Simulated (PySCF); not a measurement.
Isomers of C3H8Si. Isolated molecules, 0 K electronic values unless said otherwise. One relaxed conformer stands for each flexible species; it need not be the lowest. Strings in code marks are SMILES.

These are PBE-D3(BJ)/def2-TZVP // PBE0-D3(BJ)/def2-TZVP (PySCF 2.14.0) values and carry that method's errors. 

| species | LUMO (eV) | HOMO–LUMO gap (eV) |
|---|---|---|
| `C(=[SiH2])(C)C` | ? | 3.20 |
| `CCC=[SiH2]` (C–C–C–Si torsion 118°) | -1.87 | 3.39 |
| `C[C@@H]1C[SiH2]1` | -0.49 | ? |
| `C=[Si](C)C` | -0.97 | 3.96 |
| `C[SiH]1CC1` | – | 5.58 |
| `C1([SiH3])CC1` | – | 7.12 |
| `C=C(C)[SiH3]` | -1.23 | 5.27 |
| `C/C=C/[SiH3]` | -1.19 | ? |

Q: Fill in the missing entries.

A: 
- `C(=[SiH2])(C)C`, LUMO (eV): -1.76
- `C[C@@H]1C[SiH2]1`, HOMO–LUMO gap (eV): 5.11
- `C/C=C/[SiH3]`, HOMO–LUMO gap (eV): 5.25
